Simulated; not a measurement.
Reactions of C7H14, SMILES `CC(C)=CC(C)C`.

Program: an electronic-structure code. Geometries: PBE0-D4/def2-TZVP. ΔE: electronic, gas phase. CBS: MP2 limit from def2 TZ/QZ plus the TZ coupled-cluster correction, frozen cores. This one scheme is used for every species. Functionals use def2-TZVPP. B3LYP here is the variant with VWN-RPA as its local correlation; programs differ in this. Each species was taken in one conformer, which may not be the lowest.

```
                                                           reaction  CCSD(T)/CBS(def2) (kcal/mol)
                                    `CC(C)=CC(C)C` → `C=C(C)CC(C)C`                             ?
                             `CC(C)=CC(C)C` → `C[C@@H]1CCC[C@@H]1C`                         -11.8
                                     `CC(C)=CC(C)C` → `CC1(C)CCCC1`                         -13.3
                                        `CC(C)=CC(C)C` → `C=CCCCCC`                           6.1
                          `CC(C)=CC(C)C` + H₂ → isobutene + propane                         -12.0
                                    `CC(C)=CC(C)C` → `C=C(CC)C(C)C`                             ?
              `CC(C)=CC(C)C` + `COC(O)F` → `COC(F)OC` + `CCC=C(C)C`                             ?
                                       `CC(C)=CC(C)C` → `CCC1CCCC1`                         -11.1
                                    `CC(C)=CC(C)C` → `CC/C=C(\C)CC`                           1.9
`CC(C)=CC(C)C` + `CC(C)N[SiH3]` → `CC(C)N([SiH3])C(C)C` + isobutene                           7.6
```

(1) Fill in the missing values. (An estimate is asked.)

Largest T1 diagnostic: 0.011, for `COC(F)OC`.

Results:

(1) The calculation gave: `CC(C)=CC(C)C` → `C=C(C)CC(C)C`: +1.7 kcal/mol; `CC(C)=CC(C)C` → `C=C(CC)C(C)C`: +2.3 kcal/mol; `CC(C)=CC(C)C` + `COC(O)F` → `COC(F)OC` + `CCC=C(C)C`: +13.6 kcal/mol.

Wall-clock times of runs on species here (2 to 25 atoms): PBE0-D4/def2-TZVPP single point (16 runs), 0.05 to 8.5 s each on 2 to 4 threads, plus one NVIDIA H100 GPU for 11 of the runs; PBE0-D4/def2-TZVP vibrational analysis (5 runs), 0.15 s to 5.1 min each on 2 to 4 threads. They ran on various AMD EPYC, Arm Neoverse and Intel Xeon processors (where recorded). Some hosts and some GPUs were shared, so the times are rough. The program was a development build.
